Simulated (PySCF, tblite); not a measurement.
Isomers of C8H12. Calculated harmonic vibrations of the isolated species, GFN2-xTB (tblite), most abundant isotopes, no scaling. Against measured fundamentals such values can be off by several per cent, at times by over 20. One conformer each.

Electronic energies: PBE0/pcSseg-1 single points on the GFN2-xTB geometries (PySCF, gas phase).

| SMILES | electronic energy, lowest = 0 (kJ/mol) |
| --- | --- |
| CC1=C(C)CC=CC1 | 0.0 |
| CC=C=CC1CCC1 | 160.0 |
| C=C[C@@]1(C)CC12CC2 | 155.8 |
| C=C=C=C(C)CCC | 170.6 |
| C=C=C[C@@H](C=C)CC | 171.2 |
| C=C[C@H]1C[C@H]2C[C@H]2C1 | 67.3 |
| CC[C@H]1C=CC(C)=C1 | 7.6 |
| C#CCC1CCCC1 | 108.8 |

Task: How do GFN2-xTB zero-point energies change the relative energies?

Result: 
```tsv
SMILES	ZPE (kJ/mol)	of it from modes above 1550 cm⁻¹	electronic (kJ/mol)	with ZPE, lowest = 0 (kJ/mol)	lowest mode (cm⁻¹)	rings
CC1=C(C)CC=CC1	457.0	234.9	0.0	0.0	51	1
CC[C@H]1C=CC(C)=C1	457.7	237.2	7.6	8.3	74	1
C=C[C@H]1C[C@H]2C[C@H]2C1	463.3	228.3	67.3	73.5	64	2
C#CCC1CCCC1	462.1	230.1	108.8	114.0	23	1
C=C[C@@]1(C)CC12CC2	455.2	240.2	155.8	154.0	76	2
CC=C=CC1CCC1	455.9	228.5	160.0	158.9	36	1
C=C=C=C(C)CCC	448.3	239.6	170.6	162.0	37	0
C=C=C[C@@H](C=C)CC	447.9	240.7	171.2	162.1	35	0
```

The zero-point energies span 15.4 kJ/mol, from `C=C=C[C@@H](C=C)CC` to `C=C[C@H]1C[C@H]2C[C@H]2C1`. The order is unchanged.

Task: And how do the electronic energies of GFN2-xTB itself compare?

Result: `CC1=C(C)CC=CC1` 0.0; `CC[C@H]1C=CC(C)=C1` 6.4; `C=C[C@H]1C[C@H]2C[C@H]2C1` 36.3; `C#CCC1CCCC1` 64.7; `C=C[C@@]1(C)CC12CC2` 131.1; `CC=C=CC1CCC1` 129.3; `C=C=C=C(C)CCC` 173.7; `C=C=C[C@@H](C=C)CC` 190.3 kJ/mol, lowest = 0. Against the energies above, taken from the same isomer `CC1=C(C)CC=CC1`, the largest difference is 44.1 kJ/mol.

Task: What do entropy and thermal enthalpy add at 298.15 K and 1 bar (rigid rotor, harmonic oscillator, one conformer each)?

Result: 
```
                   SMILES  point group  symmetry number  S (J/(mol K))  H − H(0) (kJ/mol)  ZPE + H − H(0) − TS (kJ/mol)
           CC1=C(C)CC=CC1           C2                2          379.2              25.76                         369.7
       CC[C@H]1C=CC(C)=C1           C1                1          379.2              25.36                         370.0
C=C[C@H]1C[C@H]2C[C@H]2C1           Cs                1          359.9              22.30                         378.3
      C=C[C@@]1(C)CC12CC2           C1                1          372.9              25.16                         369.2
             CC=C=CC1CCC1           C1                1          397.7              26.44                         363.8
            C=C=C=C(C)CCC           C1                1          417.7              29.85                         353.6
       C=C=C[C@@H](C=C)CC           C1                1          413.0              28.89                         353.6
```

Not tabulated: `C#CCC1CCCC1` (lowest mode only 23 cm⁻¹).

Wall-clock times with 20 atoms in the input, where recorded: PBE0/pcSseg-1 NMR shielding in PySCF (8 runs), 24 to 99 s each. They ran on one thread of various Arm Neoverse and Intel Xeon processors (where recorded). Each time covers all that its run computed. Some hosts were shared, so the times are rough.
